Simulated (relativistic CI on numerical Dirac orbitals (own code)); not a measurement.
# Np⁵⁺: M4,5 absorption edge

Computed with this model: Dirac-Coulomb-Breit CI, KLI orbitals optimised for each configuration, model QED, valence Slater integrals scaled by 0.9, multiplet model of core-to-valence dipole absorption; configurations [Rn] 5f2 → [Ar] 3d9 4s2 4p6 4d10 4f14 5s2 5p6 5d10 5f3 6s2 6p6; 300 K; Lorentzian 1.8 eV and Gaussian 0.5 eV FWHM. Energies are those of the free ion, without screening or charge transfer. The branching ratio is the share of the lower-energy edge in the whole absorption, uncertain by about 0.02 where the edges overlap. S is read from ⟨S²⟩ = S(S + 1).

Computed curve for free ion, scaled to 100 at the maximum (points under 2 are left out and the grid is thinned):

```tsv
Energy (eV)	Intensity
3663.50	2.1
3664.00	2.4
3664.50	2.8
3664.75	3.1
3665.25	3.8
3665.75	4.8
3666.25	6.2
3666.75	8.2
3667.00	9.4
3667.50	12.4
3668.00	15.8
3668.50	20.2
3669.00	26.6
3669.25	30.8
3669.75	42.0
3670.25	58.1
3670.75	79.9
3671.25	97.9
3671.50	100.0
3672.00	85.0
3672.50	58.5
3673.00	37.6
3673.50	24.3
3673.75	19.8
3674.25	13.8
3674.75	10.0
3675.25	7.6
3675.75	5.9
3676.00	5.2
3676.50	4.2
3677.00	3.5
3677.50	3.0
3677.75	2.7
3678.25	2.3
3678.75	2.0
3849.00	2.4
3849.50	3.0
3849.75	3.5
3850.25	4.8
3850.75	7.0
3851.25	10.8
3851.75	16.6
3852.00	19.9
3852.50	25.9
3853.00	29.1
3853.50	29.3
3854.00	29.0
3854.25	28.4
3854.75	25.8
3855.25	22.4
3855.75	18.6
3856.25	14.8
3856.50	12.9
3857.00	9.9
3857.50	7.5
3858.00	5.6
3858.50	4.2
3858.75	3.6
3859.25	2.7
3859.75	2.1
```

The ground state has S = 0.93, and the centroid lies at 3727.06 eV.
